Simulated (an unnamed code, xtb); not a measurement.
**Ranking isomers of C6H4N2**

4 gas-phase structures of C6H4N2, from a drawn sample of its isomers (lower ones may exist). Each was relaxed with GFN2-xTB:

A. `N#Cc1ccncc1`, a singlet
B. `C#Cc1ccnnc1`, a singlet
C. `N#C[C@@H]1C=C[C@H]1C#N`, a singlet
D. `C=CC=C(C#N)C#N`, a singlet

Problem. Make a reasoned guess at their ranking by r2SCAN-D4/def2-SVP//GFN2-xTB single-point energy.

Solution. Calculated order at r2SCAN-D4/def2-SVP//GFN2-xTB: A (0.0), D (38.9), C (53.0), B (58.6) kcal/mol.

Energies above the lowest of each column, in kcal/mol; the last columns are at r2SCAN-D4/def2-SVP geometries and were run for some of them only (a dash: not run or not comparable):

```
structure  GFN2-xTB  HF/STO-3G  r2SCAN-D4/def2-SVP//GFN2-xTB  r2SCAN-D4/def2-SVP  CCSD(T)/def2-SVP + ΔMP2/def2-TZVPP
        A       0.0        0.0                           0.0                 0.0                                 0.0
        D      48.3       43.1                          38.9                38.2                                28.9
        C      49.3       36.0                          53.0                52.0                                40.3
        B      35.6       64.3                          58.6                   –                                   –
```

Every level run on A puts it lowest or level with the lowest. Flexible structures stand in one conformer each, not always the lowest. Frequencies (GFN2-xTB) were run for A, C, D alone. ΔMP2 is the change of the MP2 energy from the smaller to the larger basis.

Over these structures GFN2-xTB departs from r2SCAN-D4/def2-SVP//GFN2-xTB by 9.3 kcal/mol on average once a common shift is removed. The r2SCAN-D4/def2-SVP//GFN2-xTB energy: about 1.6 s on a shared host (unnamed code, xtb 6.7.1).

Hardware used for the timed runs behind this: 4 threads of Arm Neoverse V1. The machines were shared with other jobs. The unnamed code was a development build.
